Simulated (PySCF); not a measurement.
Compound: C5H11ClOSi2.
InChI=1S/C5H11ClOSi2/c1-2-3(4(6)7)5(8)9/h2H2,1,8-9H3

Torsions of this conformer, `[CH3:1][CH2:2][C:3]([C:4](=[O:5])[Cl:6])=[C:7]([SiH3:8])[SiH3:9]`: C1–C2–C3–C4 -81°, C2–C3–C4–O5 177°.

The closed-shell ground state was solved at several levels (PySCF, density fitting, gas phase, non-relativistic). Geometry: PBE0-D3(BJ)/def2-SVP, one conformer, isolated molecule.

| level | basis functions | HOMO (eV) | LUMO (eV) | gap (eV) | dipole (D) |
| --- | --- | --- | --- | --- | --- |
| CAM-B3LYP/def2-SVPD | 286 | -9.53 | -1.68 | 7.85 | 2.70 |
| B97-2/pcSseg-1 | 229 | -8.08 | -2.82 | 5.26 | 2.72 |

Task: Estimate the row for PBE0/pcSseg-1, a basis of 229 functions; the other rows only guide the guess.

Result: HOMO -8.32 eV, LUMO -2.78 eV, gap 5.54 eV, dipole 2.72 D.

Task: Over all these levels, which gives the widest orbital gap and which the narrowest?

Result: CAM-B3LYP/def2-SVPD (range-separated hybrid) has the widest, 7.85 eV, and B97-2/pcSseg-1 (global hybrid, 21 % exact exchange) the narrowest, 5.26 eV. Functional and basis both differ between the two, so the spread mixes both effects.

Task: How far do the dipole and the HOMO energy spread over the levels?

Result: The dipole runs from 2.70 to 2.72 D (mean 2.71 D) and the HOMO from -9.53 to -8.08 eV.

Wall times with 20 atoms in the input: B97-2/pcSseg-1 NMR shielding, 83 s; PBE0/pcSseg-1 NMR shielding, 86 s; TDDFT CAM-B3LYP/def2-SVPD, 21 min. They ran on one thread (processor not recorded). This isn't a like-for-like benchmark.
